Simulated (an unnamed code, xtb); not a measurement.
Two isomers of C3H5BO2

Structure a: `B[C@@]1(C=O)CO1`, a singlet. Structure b: `B[C@@H]1O[C@H]1C=O`, a singlet. Both are isolated molecules in the gas phase, relaxed with PBE0-D3(BJ)/def2-SVP, each in the lowest conformer that the search found.

Energies in hartree; the thermal terms are from PBE0-D3(BJ)/def2-SVP harmonic frequencies (ideal gas, rigid rotor, one conformer each, 298.15 K, 1 atm) and include the zero-point energy:

|  | a | b |
| --- | --- | --- |
| E, CCSD(T)/def2-SVP | −291.525450 | −291.524436 |
| E, MP2/def2-SVP | −291.454337 | −291.453164 |
| E, MP2/def2-TZVPP | −291.996890 | −291.997050 |
| zero-point energy | 0.077568 | 0.077720 |
| H(298 K) − E | 0.084857 | 0.084981 |
| G(298 K) − E | 0.047901 | 0.047870 |

Problem. Correct the CCSD(T) difference for the basis set by the MP2 change, then work out ΔE, ΔE₀, ΔH and ΔG for a → b in kJ/mol (1 Eh = 2625.50 kJ/mol) and the equilibrium ratio [b]/[a].

Solution. 1. Differences b − a: CCSD(T) +0.001014, MP2 in the small set +0.001173, MP2 in the large set −0.000160 Eh.
2. ΔE = +0.001014 + (−0.000160 − (+0.001173)) = −0.000319 Eh = −0.84 kJ/mol.
3. ΔE₀ = ΔE + ΔZPE = −0.000319 + (+0.000152) Eh = −0.44 kJ/mol.
4. ΔH = ΔE + (+0.000124) Eh = −0.51 kJ/mol.
5. ΔG = ΔE + (−0.000031) Eh = −0.92 kJ/mol, so ΔS = (ΔH − ΔG)/T = +1.4 J/(mol K).
6. kT = 0.9442 mEh, so K = [b]/[a] = exp(−ΔG/kT) = exp(+0.37) ≈ 1.4.

The two are too close for this level to say which is favoured. An error of 4 kJ/mol in ΔG would change K by a factor of 5. Mirror images and further conformers aren't counted.

As drawn, both hold the same kinds of bond in the same numbers.

Other levels gave ΔE = −2.9 (GFN2-xTB); −2.0 (HF/STO-3G, GFN2-xTB geometries); +1.2 (r2SCAN-D4/def2-SVP, GFN2-xTB geometries); +0.5 (PBE0-D3(BJ)/def2-SVP); +1.3 (HF/def2-SVP); +3.1 (MP2/def2-SVP); +2.7 (CCSD(T)/def2-SVP) kJ/mol. The correlated steps freeze 6 core orbitals. Programs: unnamed code, xtb 6.7.1.

Wall times with 11 atoms in the input: unnamed code (12 runs), 0.18 s to 1.8 min each. They ran on 2 threads of Intel Xeon Platinum 8375C (Ice Lake). Each time covers all that its run computed. The hosts were shared, and the unnamed code was a development build.
